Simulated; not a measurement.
Results of a calculation; reference values are marked as such.
All-electron atom: Am16+ in [Xe] 4f14 5d10 6s1.

Level of theory: Dirac Kohn-Sham, LB94 model potential, spin-unpolarised, spherical densities, finite nucleus; Fermi nuclear charge, rms radius 5.9048 fm (a radial shooting solver on a logarithmic mesh with Libxc functionals).

Energy parts (hartree):
| part | energy |
|---|---|
| kinetic | 37982.4958 |
| electron-nucleus | -78320.0208 |
| Hartree | 10410.3427 |
(The LB94 potential has no energy functional, so no total or exchange-correlation energy is given.)

Orbitals (lengths in bohr, moments of r in powers of bohr):
orbital  occ.  eigenvalue (hartree)       <r^4>
1s1/2       2             -4621.905   1.643e-07
2s1/2       2             -884.0595  0.00002189
2p1/2       2             -855.5570  0.00001233
2p3/2       4             -689.2145  0.00002466
3s1/2       2             -234.3768   0.0007761
3p1/2       2             -220.9931   0.0006517
3p3/2       4             -182.3680    0.001076
3d3/2       4             -160.7906   0.0006755
3d5/2       6             -153.0895   0.0007785
4s1/2       2             -69.27668     0.01553
4p1/2       2             -63.12652     0.01561
4p3/2       4             -52.92096     0.02443
4d3/2       4             -43.00935     0.02501
4d5/2       6             -41.14455     0.02823
4f5/2       6             -28.13372     0.02778
4f7/2       8             -27.62834     0.02942
5s1/2       2             -24.11765      0.2525
5p1/2       2             -21.62365      0.2914
5p3/2       4             -18.95999      0.4453
5d3/2       4             -15.19796      0.6323
5d5/2       6             -14.77391      0.7033
6s1/2       1             -11.57940       2.968

The highest occupied level is 6s1/2 at -315.09 eV. For comparison, the ionisation energy in NIST's Atomic Spectra Database is 305 eV (theoretical). In exact Kohn-Sham theory the highest level is minus the ionisation energy; the functional's error, spin-orbit coupling or QED terms that a run lacks, the filling of open shells and the uncertainty of a tabulated value can all part the two.

Beside tabulated values, note that spin-unpolarised runs miss the spin-polarisation part of the exchange energy of open shells.

The calculation behind this took 0.12 s (wall time) on one thread (processor not recorded).
